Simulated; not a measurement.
Cm IV, configuration [Rn] 5f7.

All-electron calculation, scalar-relativistic Kohn-Sham, PBE, spin-polarised, spherical densities, finite nucleus; open shells are filled with parallel spins first (spin-orbit coupling, left out, can overturn this in heavy ions); Fermi nuclear charge, rms radius 5.8153 fm. Program: a radial shooting solver on a logarithmic mesh with Libxc functionals.

Energy parts (eV):
| part | energy |
|---|---|
| total | -848943.07 |
| kinetic | 1015840.60 |
| electron-nucleus | -2162473.28 |
| Hartree | 311549.59 |
| exchange-correlation | -13859.98 |

Orbitals (lengths in bohr, moments of r in powers of bohr; <r^-3> diverges for s and p1/2; r(max) is where P^2 peaks):
orbital  occ.  eigenvalue (eV)  <r^-3>    r(max)
1s up       1        -128726.0       -  0.007511
1s down     1        -128726.0       -  0.007511
2s up       1        -24493.29       -   0.04519
2s down     1        -24493.27       -   0.04519
2p up       3        -20049.50   57040   0.03909
2p down     3        -20049.48   57040   0.03909
3s up       1        -6289.976       -    0.1283
3s down     1        -6289.138       -    0.1282
3p up       3        -5068.360   14070    0.1321
3p down     3        -5067.478   14070    0.1321
3d up       5        -4074.038    1502    0.1082
3d down     5        -4073.348    1502    0.1082
4s up       1        -1662.695       -    0.2849
4s down     1        -1662.162       -    0.2849
4p up       3        -1264.093    3785    0.3065
4p down     3        -1263.655    3783    0.3065
4d up       5        -885.9763   371.4    0.3091
4d down     5        -885.4880   371.3    0.3092
4f up       7        -494.1671   84.54    0.2662
4f down     7        -493.3727   84.53    0.2664
5s up       1        -398.1333       -    0.5858
5s down     1        -395.4895       -    0.5848
5p up       3        -272.6168   935.4    0.6531
5p down     3        -269.1605   945.8    0.6515
5d up       5        -146.5282   76.16    0.7325
5d down     5        -142.3560   77.18    0.7297
5f up       7         -32.2704   8.763    0.9179
5f down     0         -28.1097   8.500    0.9160
6s up       1         -81.4144       -     1.230
6s down     1         -77.4705       -     1.236
6p up       3         -50.7754   156.6     1.472
6p down     3         -47.8703   146.7     1.490

The highest occupied level is 5f up at -32.270 eV. Summed over all electrons, <r^2> = 50.12 bohr^2, which gives a Langevin (diamagnetic) susceptibility term of -39.7 x 10^-6 cm^3/mol. The density falls to 0.001 e/bohr^3 at r = 3.44 bohr. For comparison, the ionisation energy in NIST's Atomic Spectra Database is 37.7 eV (semi-empirical). In exact Kohn-Sham theory the highest level is minus the ionisation energy, but local and semilocal functionals leave it too shallow, through self-interaction and a potential that decays too fast; potentials with the right tail come closer. Spin moment in Bohr magnetons: 7. The electron density at the nucleus is 9.65e+06 e/bohr^3 (large components only).

Time and hardware: the calculation behind this needed 0.43 s (wall time) on one thread (processor not recorded).
